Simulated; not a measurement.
All-electron atom: Pb III in [Xe] 4f14 5d10 6s1.75 6p0.25 (fractional occupations, a model configuration). All-electron calculation, scalar-relativistic Kohn-Sham, XLYP, spin-polarised, spherical densities, finite nucleus; open shells are filled with parallel spins first (spin-orbit coupling, left out, can overturn this in heavy ions); Fermi nuclear charge, rms radius 5.5012 fm. Program: a radial shooting solver on a logarithmic mesh with Libxc functionals.

X-ray form factor f0, the Fourier transform of the density (f0(0) = 80):

sin(theta)/lambda (1/angstrom)  f0 (electrons)
0.05                                    79.158
0.1                                     76.829
0.15                                    73.484
0.2                                     69.630
0.25                                    65.654
0.3                                     61.789
0.4                                     54.795
0.5                                     48.915
0.6                                     44.015
0.8                                     36.272
1                                       30.206
1.25                                    24.258
1.5                                     19.989
2                                       15.245

The run behind this took 0.44 s on one thread of Arm Neoverse N1. The host was shared with other jobs.
